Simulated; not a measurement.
Problem. Coulomb parameter of the 4f shell of the neodymium ion Nd+ in the model configuration [Xe] 4f3.5 6s1.5, as a second difference U = [E(n + 0.5) + E(n - 0.5) - 2 E(n)] / (0.5)^2 with all orbitals relaxed. "Bare": the charge of the atom changes with n. "Screened": the 6s shell takes up the change at fixed total charge, which measures U(4f,4f) + U(6s,6s) - 2 U(4f,6s). Method: scalar-relativistic Kohn-Sham, r2SCAN, spin-unpolarised, spherical densities, finite nucleus; meta-GGA in the generalised Kohn-Sham scheme; Fermi nuclear charge, rms radius 4.9123 fm; computed with a radial shooting solver on a logarithmic mesh with Libxc functionals. Estimate both.

Solution. U(bare) = 14.385 eV, U(screened by 6s) = 6.117 eV, against the Slater integral F0(4f,4f) = 24.700 eV with frozen orbitals.

Timing: 5 timed runs behind this took 0.09 to 0.1 s of wall time each (median 0.1 s), on one thread (processor not recorded).
